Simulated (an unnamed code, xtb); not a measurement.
# Ranking isomers of C6H6SSi

4 gas-phase structures of C6H6SSi, from a drawn sample of its isomers (lower ones may exist). Each was relaxed with GFN2-xTB:

A. `C#Cc1csc([SiH3])c1`, a singlet
B. `CC(=S)C#CC#C[SiH3]`, a singlet
C. `C#C/C=C(\C#C)S[SiH3]`, a singlet
D. `C#CC1=C[SiH2]SC=C1`, a singlet

Q: Which do you expect lowest at r2SCAN-D4/def2-SVP, and how would the others follow?

A: Calculated order at r2SCAN-D4/def2-SVP: D (0.0), A (2.1), B (36.2), C (47.7) kcal/mol.

Energies above the lowest of each column, in kcal/mol; the last columns are at PBE-D3(BJ)/def2-SVP geometries and were run for some of them only (a dash: not run or not comparable):

```csv
structure,GFN2-xTB,HF/STO-3G,r2SCAN-D4/def2-SVP,PBE-D3(BJ)/def2-SVP,CCSD(T)/def2-SVP + ΔMP2/def2-TZVPP
D,0.0,6.0,0.0,0.0,0.0
A,1.8,0.0,2.1,2.7,1.5
B,32.7,51.8,36.2,36.4,39.5
C,31.1,61.4,47.7,–,–
```

CCSD(T)/def2-SVP + ΔMP2/def2-TZVPP puts D lowest of those it was run on; HF/STO-3G picks A. Flexible structures stand in one conformer each, not always the lowest. B keeps a small imaginary mode. Frequencies (GFN2-xTB) were run for A, B, D alone. The ΔMP2 step shifts differences by up to 4.3 kcal/mol, which makes them less sure. ΔMP2 is the change of the MP2 energy from the smaller to the larger basis.

Over these structures GFN2-xTB departs from r2SCAN-D4/def2-SVP by 5.8 kcal/mol on average once a common shift is removed. The r2SCAN-D4/def2-SVP energy: about 1.8 s on a shared host (unnamed code).

Hardware for the timed runs behind this: 4 threads of Arm Neoverse V2. The machines were shared with other jobs.
